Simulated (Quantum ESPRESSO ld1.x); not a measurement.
Results of a calculation; reference values are marked as such.
The neptunium ion Np9+, 84 electrons, occupied as [Hg] 5f1 6p3.

Code: ld1.x of Quantum ESPRESSO 7.5. Model: Dirac Kohn-Sham, LDA (Slater exchange, Perdew-Zunger correlation), spin-unpolarised, spherical densities, point nucleus; open shells are shared between the two j in proportion to 2j + 1.

Energy parts (hartree):
part                     energy
total                 -28846.00
kinetic                35614.94
electron-nucleus      -74329.78
Hartree                10337.88
exchange-correlation    -469.04

Orbitals (lengths in bohr, moments of r in powers of bohr; r(max) is where P^2 peaks):
orbital      occ.  eigenvalue (hartree)   <1/r>  r(max)  small-component weight
1s1/2           2              -4372.47   125.4  0.0079                1.31e-01
2s1/2           2              -823.888   31.76   0.048                3.09e-02
2p1/2           2              -794.878   31.64   0.035                3.10e-02
2p3/2           4              -646.489   23.07   0.043                2.61e-02
3s1/2           2              -212.297   11.53   0.135                1.06e-02
3p1/2           2              -199.125   11.42   0.125                1.06e-02
3p3/2           4              -164.837   9.154   0.142                9.12e-03
3d3/2           4              -144.075   9.060   0.110                9.02e-03
3d5/2           6              -137.161   8.608   0.115                8.66e-03
4s1/2           2              -57.9635   4.946   0.300                3.87e-03
4p1/2           2              -52.0197   4.832   0.295                3.77e-03
4p3/2           4              -43.0135   4.048   0.330                3.21e-03
4d3/2           4              -33.5769   3.872   0.317                3.00e-03
4d5/2           6              -31.9261   3.713   0.327                2.87e-03
4f5/2           6              -19.5102   3.452   0.279                2.53e-03
4f7/2           8              -19.0752   3.393   0.281                2.47e-03
5s1/2           2              -16.5914   2.214   0.621                1.27e-03
5p1/2           2              -14.2509   2.104   0.636                1.18e-03
5p3/2           4              -12.0435   1.816   0.706                9.90e-04
5d3/2           4              -8.59272   1.609   0.758                8.07e-04
5d5/2           6              -8.25422   1.552   0.783                7.67e-04
6s1/2           2              -5.98505   1.024    1.27                3.86e-04
6p1/2           1              -5.18837  0.9475    1.35                3.40e-04
6p3/2           2              -4.65995  0.8461    1.49                2.93e-04
5f5/2    0.428571              -4.47830   1.168   0.949                4.61e-04
5f7/2    0.571429              -4.42451   1.151   0.956                4.50e-04

The highest occupied level is 5f7/2 at -120.40 eV. Summed over all electrons, <r^2> = 30.28 bohr^2, which gives a Langevin (diamagnetic) susceptibility term of -24 x 10^-6 cm^3/mol.

The run behind this needed 1.2 s of wall time on one thread (processor not recorded).
